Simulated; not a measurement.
`CB(C)[SiH3]` + H₂ → `CB[SiH3]` + CH₄ at 700 K and 1 bar (hydrogenolysis of a B–C bond).

Computed with an electronic-structure code on PBE0-D4/def2-TZVP structures; ΔE is electronic, products minus reactants. CCSD(T)/CBS adds triple-zeta CCSD(T) − MP2 to the extrapolated MP2 energy (def2 sets, frozen cores). This one scheme is used for every species.

```
      species  CCSD(T)/CBS energy (Eh)  H − E (kJ/mol)  S (J/(mol·K))
`CB(C)[SiH3]`               -395.38582           351.8          489.8
           H₂                 -1.17544            46.8          155.3
   `CB[SiH3]`               -356.10570           258.6          419.3
          CH₄                -40.46206           145.9          224.0
```

H − E and S are ideal-gas, rigid-rotor, harmonic terms from PBE0-D4/def2-TZVP, for one conformer and one mirror image of each species. For small species the MP2-based limit differs from directly extrapolated CCSD(T) by up to some mEh (0.8 for H₂); such offsets cancel only in part. 1 Eh = 2625.50 kJ/mol, R = 8.31446 J/(mol·K).

Problem. By hand: ΔE, ΔH, ΔS and ΔG.

Solution. ΔE = (-356.10570) + (-40.46206) − (-395.38582) − (-1.17544) = -0.00650 Eh = -17.1 kJ/mol. Δ(H − E) = 258.6 + 145.9 − 351.8 − 46.8 = 5.9, so ΔH = -11.2 kJ/mol. ΔS = 419.3 + 224.0 − 489.8 − 155.3 = -1.8 J/(mol·K). ΔG = -11.2 − 700 × (-1.8)/1000 = -9.9 kJ/mol.

Problem. By hand: the equilibrium constant, and the temperature at which ΔG would vanish if ΔH and ΔS stayed fixed.

Solution. log₁₀ K = −ΔG/(RT ln 10) = 0.7. ΔG = 0 at ΔH/ΔS = 6222 K, far beyond where these terms or the molecules hold.

The number of gas molecules stays the same, so ΔS is small and ΔH decides. A doubt of 5 kJ/mol in ΔE shifts log₁₀ K by 0.4 here. Other conformers and mirror images would add mixing entropy, several J/(mol·K) or more a flexible species. Modes under 60 cm⁻¹, often nearly free rotors, make the harmonic entropy too high. These are equilibria of isolated gas molecules and say nothing of rates. Largest T1 diagnostic: 0.012 (customary marks: 0.02 for closed shells, 0.045 for open ones).

Wall-clock times of runs on species here (2 to 13 atoms): PBE0-D4/def2-TZVP relaxation (4 runs), 0.15 to 44 s each; PBE0-D4/def2-TZVP vibrational analysis (4 runs), 0.15 s to 1.8 min each. They ran on 2 to 4 threads of Arm Neoverse V2 (where recorded). Some hosts were shared, and the program was a development build.
